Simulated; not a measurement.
Relaxation of CH6F2Si2 (intended: SMILES FC[Si@H](F)[SiH3]; torsions set: F1-C2-Si3-Si5 = 180 deg, F4-Si3-Si5-H9 = -60 deg). Method: PBE0/def2-TZVP, restricted.

Input:
```yaml
crystal:
  periodic: [false, false, false]
  atoms:
    - { symbol: F, position_ang: [-0.9933, 0.5728, 2.5761] }
    - { symbol: C, position_ang: [-0.8824, 0.7219, 1.207] }
    - { symbol: Si, position_ang: [0.3452, -0.5167, 0.5409] }
    - { symbol: F, position_ang: [1.8499, -0.2605, 1.2574] }
    - { symbol: Si, position_ang: [0.5227, -0.2737, -1.6719] }
    - { symbol: H, position_ang: [-0.5342, 1.7491, 0.9737] }
    - { symbol: H, position_ang: [-1.8718, 0.5508, 0.7354] }
    - { symbol: H, position_ang: [-0.1189, -1.8779, 0.8466] }
    - { symbol: H, position_ang: [0.9867, 1.0873, -1.9793] }
    - { symbol: H, position_ang: [1.487, -1.2537, -2.1931] }
    - { symbol: H, position_ang: [-0.7909, -0.4994, -2.2927] }
basis:
  gaussian: { orbitals: def2-TZVP }
hamiltonian:
  xc: pbe0
magnetization:
  spin_polarized: false
relax:
  f_tol: 0.004
  max_steps: 150
  escape_saddle: false
```

Output:

```
[...]
mean field: 1.07 GiB planned
mean field -22315.12214740 eV, -820.0656131838 hartree, gradient 1.3e-5 eV, S^2 0.000000; 0 other end points of the search recorded, 0 dependent functions left out
the calculation of the forces begins
reference -22315.12218128 eV, -820.0656144289 hartree; 29, 29 occupied and 174, 174 virtual orbitals, 1292 factors
relax step   2: F+E_penalty+E_count = -22315.12214740 eV  Δ(F+E_penalty+E_count) = -1.751e-1 eV  max|allowed force component| = 1.372e0 eV/Å  Δτ_max = 0.1308 Å  (31 SCF iters, accepted)
these checks for a lower state are left out or cut short: starts, cluster_reference, orbital_swaps, neighbouring_geometries, increment
integrals: 0.13 GiB planned
1292 factors; their error is unknown
mean field: 1.07 GiB planned
mean field -22315.16398113 eV, -820.0671505452 hartree, gradient 1.5e-5 eV, S^2 0.000000; 0 other end points of the search recorded, 0 dependent functions left out
the calculation of the forces begins
reference -22315.16401493 eV, -820.0671517871 hartree; 29, 29 occupied and 174, 174 virtual orbitals, 1292 factors
relax step   3: F+E_penalty+E_count = -22315.16398113 eV  Δ(F+E_penalty+E_count) = -4.183e-2 eV  max|allowed force component| = 2.605e-1 eV/Å  Δτ_max = 0.0511 Å  (31 SCF iters, accepted)
these checks for a lower state are left out or cut short: starts, cluster_reference, orbital_swaps, neighbouring_geometries, increment
integrals: 0.13 GiB planned
1292 factors; their error is unknown
mean field: 1.07 GiB planned
mean field evaluation 32: about -22315.0728 eV, gradient 2.0e0 eV
mean field -22315.16792410 eV, -820.0672954464 hartree, gradient 1.5e-5 eV, S^2 0.000000; 0 other end points of the search recorded, 0 dependent functions left out
the calculation of the forces begins
reference -22315.16795781 eV, -820.0672966853 hartree; 29, 29 occupied and 174, 174 virtual orbitals, 1292 factors
relax step   4: F+E_penalty+E_count = -22315.16792410 eV  Δ(F+E_penalty+E_count) = -3.943e-3 eV  max|allowed force component| = 1.044e-1 eV/Å  Δτ_max = 0.0472 Å  (31 SCF iters, accepted)
these checks for a lower state are left out or cut short: starts, cluster_reference, orbital_swaps, neighbouring_geometries, increment
integrals: 0.13 GiB planned
1292 factors; their error is unknown
mean field: 1.07 GiB planned
mean field -22315.16887364 eV, -820.0673303414 hartree, gradient 1.4e-5 eV, S^2 0.000000; 0 other end points of the search recorded, 0 dependent functions left out
the calculation of the forces begins
reference -22315.16890732 eV, -820.0673315793 hartree; 29, 29 occupied and 174, 174 virtual orbitals, 1292 factors
relax step   5: F+E_penalty+E_count = -22315.16887364 eV  Δ(F+E_penalty+E_count) = -9.495e-4 eV  max|allowed force component| = 2.166e-2 eV/Å  Δτ_max = 0.0111 Å  (31 SCF iters, accepted)
these checks for a lower state are left out or cut short: starts, cluster_reference, orbital_swaps, neighbouring_geometries, increment
integrals: 0.13 GiB planned
1292 factors; their error is unknown
mean field: 1.07 GiB planned
mean field -22315.16937454 eV, -820.0673487493 hartree, gradient 1.4e-5 eV, S^2 0.000000; 0 other end points of the search recorded, 0 dependent functions left out
the calculation of the forces begins
reference -22315.16940815 eV, -820.0673499845 hartree; 29, 29 occupied and 174, 174 virtual orbitals, 1292 factors
relax step   6: F+E_penalty+E_count = -22315.16937454 eV  Δ(F+E_penalty+E_count) = -5.009e-4 eV  max|allowed force component| = 7.104e-3 eV/Å  Δτ_max = 0.0262 Å  (30 SCF iters, accepted)
these checks for a lower state are left out or cut short: starts, cluster_reference, orbital_swaps, neighbouring_geometries, increment
integrals: 0.13 GiB planned
1292 factors; their error is unknown
mean field: 1.07 GiB planned
mean field -22315.16965204 eV, -820.0673589471 hartree, gradient 1.4e-5 eV, S^2 0.000000; 0 other end points of the search recorded, 0 dependent functions left out
the calculation of the forces begins
reference -22315.16968555 eV, -820.0673601788 hartree; 29, 29 occupied and 174, 174 virtual orbitals, 1292 factors
relax step   7: F+E_penalty+E_count = -22315.16965204 eV  Δ(F+E_penalty+E_count) = -2.775e-4 eV  max|allowed force component| = 3.829e-2 eV/Å  Δτ_max = 0.0415 Å  (30 SCF iters, accepted)
these checks for a lower state are left out or cut short: starts, cluster_reference, orbital_swaps, neighbouring_geometries, increment
integrals: 0.13 GiB planned
1292 factors; their error is unknown
mean field: 1.07 GiB planned
mean field evaluation 64: about -22315.1697 eV, gradient 8.6e-6 eV
mean field -22315.16970628 eV, -820.0673609404 hartree, gradient 8.6e-6 eV, S^2 0.000000; 0 other end points of the search recorded, 0 dependent functions left out
the calculation of the forces begins
reference -22315.16973979 eV, -820.0673621719 hartree; 29, 29 occupied and 174, 174 virtual orbitals, 1292 factors
relax step   8: F+E_penalty+E_count = -22315.16970628 eV  Δ(F+E_penalty+E_count) = -5.424e-5 eV  max|allowed force component| = 2.225e-2 eV/Å  Δτ_max = 0.0032 Å  (24 SCF iters, accepted)
these checks for a lower state are left out or cut short: starts, cluster_reference, orbital_swaps, neighbouring_geometries, increment
integrals: 0.13 GiB planned
1292 factors; their error is unknown
mean field: 1.07 GiB planned
mean field -22315.16974352 eV, -820.0673623092 hartree, gradient 1.4e-5 eV, S^2 0.000000; 0 other end points of the search recorded, 0 dependent functions left out
the calculation of the forces begins
reference -22315.16977703 eV, -820.0673635404 hartree; 29, 29 occupied and 174, 174 virtual orbitals, 1292 factors
relax step   9: F+E_penalty+E_count = -22315.16974352 eV  Δ(F+E_penalty+E_count) = -3.725e-5 eV  max|allowed force component| = 4.968e-3 eV/Å  Δτ_max = 0.0064 Å  (32 SCF iters, accepted)
these checks for a lower state are left out or cut short: starts, cluster_reference, orbital_swaps, neighbouring_geometries, increment
integrals: 0.13 GiB planned
1292 factors; their error is unknown
mean field: 1.07 GiB planned
mean field -22315.16975215 eV, -820.0673626260 hartree, gradient 1.4e-5 eV, S^2 0.000000; 0 other end points of the search recorded, 0 dependent functions left out
the calculation of the forces begins
reference -22315.16978564 eV, -820.0673638569 hartree; 29, 29 occupied and 174, 174 virtual orbitals, 1292 factors
relax step  10: F+E_penalty+E_count = -22315.16975215 eV  Δ(F+E_penalty+E_count) = -8.622e-6 eV  max|allowed force component| = 3.558e-3 eV/Å  Δτ_max = 0.0069 Å  (32 SCF iters, accepted)
these checks for a lower state are left out or cut short: starts, cluster_reference, orbital_swaps, neighbouring_geometries, increment
integrals: 0.13 GiB planned
1292 factors; their error is unknown
mean field: 1.07 GiB planned
mean field -22315.16975531 eV, -820.0673627422 hartree, gradient 1.4e-5 eV, S^2 0.000000; 0 other end points of the search recorded, 0 dependent functions left out
the calculation of the forces begins
reference -22315.16978879 eV, -820.0673639727 hartree; 29, 29 occupied and 174, 174 virtual orbitals, 1292 factors
relax step  11: F+E_penalty+E_count = -22315.16975531 eV  Δ(F+E_penalty+E_count) = -3.162e-6 eV  max|allowed force component| = 2.404e-3 eV/Å  Δτ_max = 0.0055 Å  (32 SCF iters, accepted)
integrals: 0.13 GiB planned
1292 factors; their error is unknown
mean field: 1.07 GiB planned
mean field evaluation 96: about -22315.0868 eV, gradient 5.2e-2 eV
mean field -22315.16975531 eV, -820.0673627422 hartree, gradient 4.5e-5 eV, S^2 0.000000; 1 other end points of the search recorded, 0 dependent functions left out
the calculation of the forces begins
reference -22315.16978879 eV, -820.0673639727 hartree; 29, 29 occupied and 174, 174 virtual orbitals, 1292 factors
Total energy: -22315.16978879 eV, -820.0673639727 hartree
Atom 0 at    -1.134990     0.511847     2.607640 Å, force     0.000749    -0.000232     0.001375 eV/Å
Atom 1 at    -0.869074     0.743601     1.264578 Å, force    -0.001367     0.001609    -0.002052 eV/Å
Atom 2 at     0.351973    -0.521338     0.576231 Å, force     0.001659    -0.002403    -0.000371 eV/Å
Atom 3 at     1.790298    -0.277903     1.247407 Å, force    -0.000100     0.001008     0.000726 eV/Å
Atom 4 at     0.540782    -0.291197    -1.754628 Å, force    -0.000163     0.000302    -0.001718 eV/Å
Atom 5 at    -0.482477     1.763909     1.162628 Å, force     0.000684     0.000569     0.000232 eV/Å
Atom 6 at    -1.815485     0.691751     0.711822 Å, force    -0.000279    -0.000418     0.000395 eV/Å
Atom 7 at    -0.095954    -1.883748     0.962661 Å, force    -0.000697    -0.000480    -0.000742 eV/Å
Atom 8 at     0.928055     1.098441    -2.117218 Å, force    -0.000434     0.000429     0.000626 eV/Å
Atom 9 at     1.560974    -1.235072    -2.280862 Å, force     0.000015    -0.000327     0.001376 eV/Å
Atom 10 at    -0.774103    -0.600291    -2.380160 Å, force    -0.000069    -0.000056     0.000153 eV/Å
Dipole moment:    -0.182912     0.063490    -0.437107 e Å
```

Vibrations at the relaxed geometry, end of the output:

```
Atom 3 at     1.790298    -0.277903     1.247407 Å, force    -0.000092     0.001013     0.000753 eV/Å
Atom 4 at     0.540783    -0.291197    -1.754628 Å, force    -0.000170     0.000308    -0.001716 eV/Å
Atom 5 at    -0.482477     1.763909     1.162628 Å, force     0.000688     0.000567     0.000227 eV/Å
Atom 6 at    -1.815485     0.691751     0.711822 Å, force    -0.000279    -0.000413     0.000386 eV/Å
Atom 7 at    -0.095954    -1.883748     0.962661 Å, force    -0.000696    -0.000471    -0.000740 eV/Å
Atom 8 at     0.928055     1.098441    -2.117218 Å, force    -0.000441     0.000424     0.000619 eV/Å
Atom 9 at     1.560974    -1.235072    -2.280862 Å, force     0.000019    -0.000324     0.001378 eV/Å
Atom 10 at    -0.774103    -0.600291    -2.380160 Å, force    -0.000068    -0.000057     0.000165 eV/Å
Dipole moment:    -0.182911     0.063489    -0.437106 e Å
Vibrations: 74.32 78.77 102.50 159.07 223.16 278.93 413.69 483.11 524.61 667.91 714.44 781.72 830.82 870.27 902.66 933.90 939.39 1070.92 1252.19 1319.34 1451.73 2215.10 2225.59 2230.53 2236.47 3031.13 3085.40 cm⁻¹, zero-point energy 1.803827 eV
```

Outcome: the intended bonds are there; minimum. Another start of this set ends 1.89 kJ/mol lower at this level (same bonds; that end against this one: another conformation, F–C–Si–Si torsions 45° against 172°; C1). Bonds are judged by distance (1.2 times the sum of covalent radii, 1.32 for bridging hydrogen, 1.5 where pieces are held stiffly; atoms across a flat four-ring of two O, N, S or halogen bridges, and doubly bridged s-block atoms, are not joined).
